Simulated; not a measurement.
Species: Cn21+. Configuration: [Hg] 5f(5/2: 6, 7/2: 4) 6p(1/2: 1, 3/2: 0) (not the ground configuration). All-electron calculation, Dirac Kohn-Sham, BLYP, spin-unpolarised, spherical densities, finite nucleus; Fermi nuclear charge, rms radius 6.07 fm (estimated from 0.836 A^(1/3) + 0.57 fm). Program: a radial shooting solver on a logarithmic mesh with Libxc functionals.

Spin-orbit splittings of the eigenvalues, e(l+1/2) - e(l-1/2), with zeta = 2 splitting/(2l+1) and mean radii in bohr:

shell,occ.,splitting (eV),zeta (eV),<r> j=l-1/2,<r> j=l+1/2
2p,6,10840,7229,0.03121,0.04461
3p,6,2621,1747,0.09860,0.1224
3d,10,448.0,179.2,0.1043,0.1108
4p,6,747.9,498.6,0.2243,0.2677
4d,10,121.1,48.42,0.2590,0.2704
4f,14,35.70,10.20,0.2495,0.2548
5p,6,219.5,146.3,0.4568,0.5374
5d,10,32.32,12.93,0.5622,0.5844
5f,10,7.703,2.201,0.6397,0.6505
6p,1,66.80,44.53,0.8790,1.008

The calculation behind this took 0.25 s of wall time on one thread (processor not recorded).
